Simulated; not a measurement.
Reactions of `CNC(N)=O`.

Program: an electronic-structure code. Geometries: PBE0-D4/def2-TZVP. ΔE: electronic, gas phase. CCSD(T)/CBS is the MP2 limit (def2-TZVPP, def2-QZVPP) plus CCSD(T) − MP2 in def2-TZVPP, frozen cores. This one scheme is used for every species. DFT in def2-TZVPP. Each species was taken in one conformer, which may not be the lowest.

| reaction | CCSD(T)/CBS(def2) (kJ/mol) |
| --- | --- |
| `CNC(N)=O` + `[NH2][Al]([NH2])[OH]` → `C[NH][Al]([NH2])[OH]` + `NC(N)=O` | 20 |
| `CNC(N)=O` + CH₄ → `CNC(C)=O` + NH₃ | ? |
| `CNC(N)=O` + `FB(F)S` → `CSB(F)F` + `NC(N)=O` | -18 |
| `CNC(N)=O` + NH₃ → `NC(N)=O` + CH₃NH₂ | 18 |
| `CNC(N)=O` + H₂S → `NC(=O)S` + CH₃NH₂ | 48 |

Task: Fill in the missing values. (Best estimate.)

Result: The calculation gave: `CNC(N)=O` + CH₄ → `CNC(C)=O` + NH₃: +22.3 kJ/mol.

Largest T1 diagnostic: 0.015, for `NC(=O)S`.

Wall-clock times of runs on species here: PBE0-D4/def2-TZVP vibrational analysis (9 runs), 1.7 s to 2.7 min each. They ran on 2 to 4 threads of various AMD EPYC and Arm Neoverse processors (where recorded), plus one NVIDIA H100 GPU for one of the runs. Some shared hosts and GPUs; development build.
